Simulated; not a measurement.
All values below come from PBE-D3(BJ)/def2-SVP run with an electronic-structure code. The molecule is HfCO, relaxed as a closed-shell singlet; triplet and quintet states were not tried in this run, so the singlet should not be taken for the ground state. No frequencies were computed at this level; a stability line speaks of the orbitals, not of the geometry.

Input:
```yaml
crystal:
  periodic: [false, false, false]
  atoms:
    - { symbol: Hf, position_ang: [0.054215, 0.440987, 0.136476] }
    - { symbol: O, position_ang: [1.205849, 2.867854, 1.222837] }
    - { symbol: C, position_ang: [1.66858, 1.80331, 1.126641] }
basis:
  gaussian: { orbitals: def2-svp }
hamiltonian:
  xc: pbe
  dispersion: d3bj
relax:
  max_steps: 150
```

Output:

```
WARN dft: RAYON_NUM_THREADS=2 ignored (pool sized by the plan → 2); use --threads N
Functional definition: PBE
615 factors; their error is unknown
mean field evaluation 1: about -4336.6454 eV, gradient 1.2e2 eV
mean field evaluation 2: about -3428.7630 eV, gradient 2.6e2 eV
mean field evaluation 4: about -4325.0178 eV, gradient 1.2e2 eV
mean field evaluation 8: about -4378.3293 eV, gradient 1.9e1 eV
mean field evaluation 16: about -4380.0924 eV, gradient 2.3e-2 eV
mean field evaluation 32: about -4379.2881 eV, gradient 1.1e1 eV
mean field evaluation 64: about -4379.6118 eV, gradient 3.0e-3 eV
mean field evaluation 96: about -4378.0500 eV, gradient 1.3e1 eV
mean field evaluation 128: about -4379.9119 eV, gradient 4.6e0 eV
mean field -4380.02058299 eV, -160.9627875404 hartree, gradient 8.6e-8 eV, S^2 0.000000; 13 other end points of the search recorded, 0 dependent functions left out
reference -4380.02061938 eV, -160.9627888777 hartree; 13, 13 occupied and 47, 47 virtual orbitals, 615 factors
relax step   1: F+E_penalty+E_count = -4380.07054049 eV  Δ(F+E_penalty+E_count) = +0.000e0 eV  max|allowed force component| = 2.075e0 eV/Å  Δτ_max = 0.0000 Å  (612 SCF iters, accepted)
these checks for a lower state are left out or cut short: starts, cluster_reference, orbital_swaps, neighbouring_geometries, increment
615 factors; their error is unknown
mean field evaluation 160: about -4380.6533 eV, gradient 3.7e-1 eV
mean field -4380.58507863 eV, -160.9835323726 hartree, gradient 8.0e-6 eV, S^2 0.000000; 1 other end points of the search recorded, 0 dependent functions left out
reference -4380.58511393 eV, -160.9835336695 hartree; 13, 13 occupied and 47, 47 virtual orbitals, 615 factors
relax step   2: F+E_penalty+E_count = -4380.63563921 eV  Δ(F+E_penalty+E_count) = -5.651e-1 eV  max|allowed force component| = 3.232e0 eV/Å  Δτ_max = 0.1948 Å  (119 SCF iters, accepted)
these checks for a lower state are left out or cut short: starts, cluster_reference, orbital_swaps, neighbouring_geometries, increment
615 factors; their error is unknown
mean field evaluation 192: about -4380.5011 eV, gradient 5.9e0 eV
mean field -4380.78820374 eV, -160.9909970824 hartree, gradient 2.2e-6 eV, S^2 0.000000; 0 other end points of the search recorded, 0 dependent functions left out
reference -4380.78823681 eV, -160.9909982979 hartree; 13, 13 occupied and 47, 47 virtual orbitals, 615 factors
relax step   3: F+E_penalty+E_count = -4380.83887140 eV  Δ(F+E_penalty+E_count) = -2.032e-1 eV  max|allowed force component| = 5.130e0 eV/Å  Δτ_max = 0.1975 Å  (59 SCF iters, accepted)
these checks for a lower state are left out or cut short: starts, cluster_reference, orbital_swaps, neighbouring_geometries, increment
615 factors; their error is unknown
mean field -4381.15698539 eV, -161.0045495581 hartree, gradient 7.8e-6 eV, S^2 0.000000; 0 other end points of the search recorded, 0 dependent functions left out
reference -4381.15701671 eV, -161.0045507093 hartree; 13, 13 occupied and 47, 47 virtual orbitals, 615 factors
relax step   4: F+E_penalty+E_count = -4381.20795970 eV  Δ(F+E_penalty+E_count) = -3.691e-1 eV  max|allowed force component| = 8.411e-1 eV/Å  Δτ_max = 0.1996 Å  (57 SCF iters, accepted)
these checks for a lower state are left out or cut short: starts, cluster_reference, orbital_swaps, neighbouring_geometries, increment
615 factors; their error is unknown
mean field evaluation 224: about -4380.9290 eV, gradient 2.6e1 eV
mean field -4381.17336607 eV, -161.0051515372 hartree, gradient 2.2e-10 eV, S^2 0.000000; 0 other end points of the search recorded, 0 dependent functions left out
reference -4381.17339728 eV, -161.0051526839 hartree; 13, 13 occupied and 47, 47 virtual orbitals, 615 factors
relax step   5: F+E_penalty+E_count = -4381.22436393 eV  Δ(F+E_penalty+E_count) = -1.640e-2 eV  max|allowed force component| = 3.982e-2 eV/Å  Δτ_max = 0.0842 Å  (95 SCF iters, accepted)
these checks for a lower state are left out or cut short: starts, cluster_reference, orbital_swaps, neighbouring_geometries, increment
615 factors; their error is unknown
mean field -4381.17394504 eV, -161.0051728140 hartree, gradient 6.8e-6 eV, S^2 0.000000; 0 other end points of the search recorded, 0 dependent functions left out
reference -4381.17397622 eV, -161.0051739597 hartree; 13, 13 occupied and 47, 47 virtual orbitals, 615 factors
relax step   6: F+E_penalty+E_count = -4381.22494484 eV  Δ(F+E_penalty+E_count) = -5.809e-4 eV  max|allowed force component| = 1.778e-2 eV/Å  Δτ_max = 0.0165 Å  (87 SCF iters, accepted)
these checks for a lower state are left out or cut short: starts, cluster_reference, orbital_swaps, neighbouring_geometries, increment
615 factors; their error is unknown
mean field evaluation 256: about -4381.2427 eV, gradient 4.3e-1 eV
mean field -4381.17395061 eV, -161.0051730184 hartree, gradient 2.0e-6 eV, S^2 0.000000; 0 other end points of the search recorded, 0 dependent functions left out
reference -4381.17398178 eV, -161.0051741641 hartree; 13, 13 occupied and 47, 47 virtual orbitals, 615 factors
relax step   7: F+E_penalty+E_count = -4381.22495014 eV  Δ(F+E_penalty+E_count) = -5.306e-6 eV  max|allowed force component| = 5.294e-4 eV/Å  Δτ_max = 0.0011 Å  (137 SCF iters, accepted)
615 factors; their error is unknown
mean field evaluation 288: about -4381.1738 eV, gradient 3.2e-1 eV
mean field evaluation 320: about -4380.5942 eV, gradient 8.2e0 eV
mean field evaluation 352: about -4381.1739 eV, gradient 2.2e-2 eV
mean field evaluation 384: about -4381.1740 eV, gradient 1.7e-3 eV
mean field evaluation 416: about -4377.6810 eV, gradient 4.4e-1 eV
mean field -4381.17395061 eV, -161.0051730184 hartree, gradient 2.0e-6 eV, S^2 0.000000; 5 other end points of the search recorded, 0 dependent functions left out
reference -4381.17398178 eV, -161.0051741641 hartree; 13, 13 occupied and 47, 47 virtual orbitals, 615 factors
Total energy: -4381.22498132 eV, -161.0070483624 hartree
Atom 0 at     0.217579     0.232133     0.146124 Å, force    -0.000067    -0.000049    -0.000039 eV/Å
Atom 1 at     1.605570     2.925073     1.394852 Å, force     0.000199     0.000529     0.000217 eV/Å
Atom 2 at     1.105495     1.954944     0.944978 Å, force    -0.000132    -0.000480    -0.000177 eV/Å
Dipole moment:    -0.209871    -0.407184    -0.188813 e Å
```

Cost: about 30 core-seconds (a rough figure).
